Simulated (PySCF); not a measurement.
**A small calculation by hand: entropy of an ideal gas**

Ga2(mu-H)2(H)4 (Ga2H6), SMILES [GaH3].[GaH3] (of the two monomers; the molecule is their bridged dimer), neutral, multiplicity 1.

Geometry optimised at B3LYP-D3(BJ)/def2-TZVP. The isomer is the one that the SMILES or the coordinates give; other isomers of the formula were not compared.

B3LYP-D3(BJ)/def2-TZVP in PySCF 2.14.0 gives the harmonic wavenumbers 222, 227, 397, 454, 479, 646, 670, 729, 762, 777, 1248, 1304, 1333, 1506, 2001, 2006, 2015, 2022 cm⁻¹ and the rotational temperatures 2.2395, 0.0945, 0.0926 K. The molar mass is 145.49 g/mol, the symmetry number 4, the spin multiplicity 1.

Work out the entropy at 298.15 K and 1 atm in the rigid-rotor, harmonic-oscillator model.


Translation (Sackur–Tetrode at 1 atm): S = R[1.5 ln M + 2.5 ln T − 1.16487] = 170.9 J/(mol K).
Rotation: q = (√π/σ) T^1.5/√(θA θB θC) = 16300, S = R[ln q + 3/2] = 93.1 J/(mol K).
Vibration: with u = 1.4388 ν/T, each mode gives R[u/(e^u − 1) − ln(1 − e^−u)]:
```tsv
ν (cm⁻¹)	modes	u	S (J/(mol K))
222	1	1.07	8.13
227	1	1.10	7.96
397	1	1.92	4.07
454	1	2.19	3.28
479	1	2.31	2.98
646	1	3.12	1.58
670	1	3.23	1.44
729	1	3.52	1.14
762	1	3.68	1.01
777	1	3.75	0.95
1248	1	6.02	0.14
1304	1	6.29	0.11
1333	1	6.43	0.10
1506	1	7.27	0.05
2001	1	9.66	0.01
2006	1	9.68	0.01
2015	1	9.72	0.01
2022	1	9.76	0.01
```
These are all the modes. Sum 33.0 J/(mol K).
Spin: R ln 1 = 0.0 J/(mol K).
Total 296.9 J/(mol K); the program's own thermochemistry gives 296.9. Translation makes up 58 % and vibration 11 %. Anharmonicity, hindered rotation and orbital degeneracy are left out.
